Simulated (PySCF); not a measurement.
# Diatomic cations of Tl with the sixth-period p block

HF with double-zeta basis sets in PySCF, for the lowest determinant that a PBE0 search found; no spin–orbit coupling. De refers to high-spin ground-configuration atoms (the charge goes to the atom of lower measured ionisation energy or higher electron affinity, which is not always the lowest computed limit). A positive dipole points towards Tl; it is taken about the centre of mass and depends on that origin.

```
 M       basis  reference  charged atom  state (unpaired electrons)  Re (Å)  ωe (cm⁻¹)  De (eV)  μ (D)
Tl    def2-SVP        UHF           Tl+               doublet (σ ↑)   3.761       47.6     1.01    n/a
Pb  cc-pVDZ-PP        UHF           Tl+          triplet (σ ↑, π ↑)   3.636       47.1      n/a   3.24
Bi    def2-SVP        UHF           Tl+         quartet (σ ↑, π ↑↑)   3.756       34.5      n/a   5.89
At    def2-SVP        UHF           Tl+               doublet (π ↑)   3.752       40.9      n/a   6.39
```

The shortest bond is that of TlPb⁺ (3.636 Å), the longest that of Tl₂⁺ (3.761 Å).

The rows differ in basis set, which adds steps of its own.

The state changes along the series, so neighbouring rows are not always alike in their bonding.

Spin–orbit coupling is left out, which matters for elements this heavy, above all for dissociation energies. Hartree–Fock leaves out correlation, which carries a large part of most bond energies and some tenths to 1 eV of ionisation energies. States were picked by a PBE0 search and need not be the measured ground states.
